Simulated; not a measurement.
Harmonic frequencies (cm⁻¹) at PBE0-D4/def2-TZVP from the program: 95, 96, 136, 146, 196, 365, 401, 681, 721, 738, 963, 980, 1349, 1474, 1477, 1559, 3067, 3154, 3159, 3572, 3666.

Each molecule was computed in one conformer, which needn't be the lowest.

(1) Which molecule is it?
A. `[SiH3][O][Zn][Cl]`
B. `C[S][Zn][SH]`
C. `C[O][Zn][CH3]`
D. `C[S][Zn][NH2]`

## Answers

(1) D.

Wall times of runs on species here: PBE0-D4/def2-TZVP vibrational analysis (4 runs), 87 s to 2 min each. They ran on 2 to 4 threads of AMD EPYC 7R13 or Arm Neoverse V1 (where recorded), plus one NVIDIA H100 GPU for one of the runs. Some shared hosts and GPUs; development build.
